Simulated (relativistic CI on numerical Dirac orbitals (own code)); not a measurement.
**Ions with 26 electrons, Rn60+ to Lr77+**

Calculated at this level of theory: Dirac-Coulomb-Breit CI, separate exchange-only KLI orbitals for each configuration, a model potential for QED, unscaled Slater integrals (own radial code, finite nucleus).

CI space (outside the closed core [Ne]): 3s²3p⁶3d⁸, 3s²3p⁵3d⁹, 3s3p⁶3d⁹, 3s²3p⁶3d⁷4s, 3s²3p⁶3d⁷4p, 3s²3p⁶3d⁶4s², 3s²3p⁶3d⁵4s²4p. Double excitations out of closed p, d and f shells are left out; levels of such configurations are missing from the list, as are those of other unlisted configurations, and high levels can miss mixing partners.

Energies above each ion's lowest level, in eV. Levels are followed by their leading LS label, which can pass from one level to another where the coupling changes.

| Ion | 3s²3p⁶3d⁸ ³F4 | 3s²3p⁶3d⁸ ¹D2 | 3s²3p⁶3d⁸ ¹S0 | 3s²3p⁶3d⁸ ³F3 | 3s²3p⁶3d⁸ ³P2 | 3s²3p⁶3d⁸ ¹G4 | 3s²3p⁶3d⁸ ³P1 |
| --- | --- | --- | --- | --- | --- | --- | --- |
| Rn60+ | 0 | 11.663 | 38.176 | 136.22 | 148.36 | 153.84 | 155.28 |
| Fr61+ | 0 | 11.853 | 38.841 | 144.04 | 156.37 | 161.86 | 163.43 |
| Ra62+ | 0 | 12.045 | 39.509 | 152.2 | 164.73 | 170.23 | 171.92 |
| Ac63+ | ? | ? | ? | ? | ? | ? | ? |
| Th64+ | 0 | 12.432 | 40.853 | 169.57 | 182.48 | 187.99 | 189.95 |
| Pa65+ | 0 | 12.629 | 41.528 | 178.8 | 191.9 | 197.42 | 199.52 |
| Cm70+ | 0 | 13.638 | 44.95 | 230.79 | 244.87 | 250.39 | 253.23 |
| Bk71+ | 0 | 13.845 | 45.643 | 242.43 | 256.71 | 262.23 | 265.23 |
| Cf72+ | 0 | 14.054 | 46.34 | 254.52 | 269 | 274.51 | 277.68 |
| Es73+ | 0 | 14.265 | 47.04 | 267.07 | 281.74 | 287.24 | 290.58 |
| Fm74+ | 0 | 14.478 | 47.744 | 280.07 | 294.94 | 300.44 | 303.95 |
| Md75+ | 0 | 14.693 | 48.451 | 293.56 | 308.63 | 314.11 | 317.8 |
| No76+ | 0 | 14.91 | 49.162 | 307.54 | 322.8 | 328.28 | 332.14 |
| Lr77+ | 0 | 15.129 | 49.877 | 322.02 | 337.48 | 342.94 | 346.99 |

Question: Fill in the row of Ac63+.

Answer: 3s²3p⁶3d⁸ ³F4 0, 3s²3p⁶3d⁸ ¹D2 12.238, 3s²3p⁶3d⁸ ¹S0 40.18, 3s²3p⁶3d⁸ ³F3 160.71, 3s²3p⁶3d⁸ ³P2 173.43, 3s²3p⁶3d⁸ ¹G4 178.93, 3s²3p⁶3d⁸ ³P1 180.76 (eV).

The lowest level keeps the configuration 3s²3p⁶3d⁸ and J = 4 throughout.

Between Z = 100 and 103 the energy of 3s²3p⁶3d⁸ ¹D2 follows a local power law Z^1.5. For orientation: electrostatic splittings inside a shell grow about linearly with the screened charge, excitations that change n as its square, and fine structure as its fourth power; written in Z itself the exponents are larger, since the screened charge grows faster in proportion.

Timing: 14 timed runs behind this needed 0.51 to 0.54 s of wall time each (median 0.51 s), on one thread of Arm Neoverse N1. The hosts were shared, so the times are rough.
